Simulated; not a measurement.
Task: Name a neutral molecule of Al, B, C and H with vertical ionisation energy (CCSD(T)/CBS(def2)) between 8.80 and 9.10 eV and HOMO energy (PBE0/def2-TZVPP) between -6.80 and -6.50 eV (PBE0-D4/def2-TZVP geometry).

Result: `[BH]1C=[CH][AlH]1` (8.98 eV, -6.74 eV). Other molecules can fit too; these were computed, each in one conformer that needn't be the lowest.

Wall-clock time of a run on this molecule: PBE0-D4/def2-TZVP vibrational analysis, 57 s. It ran on 2 threads of Intel Xeon Platinum 8581C. Shared host; development build.
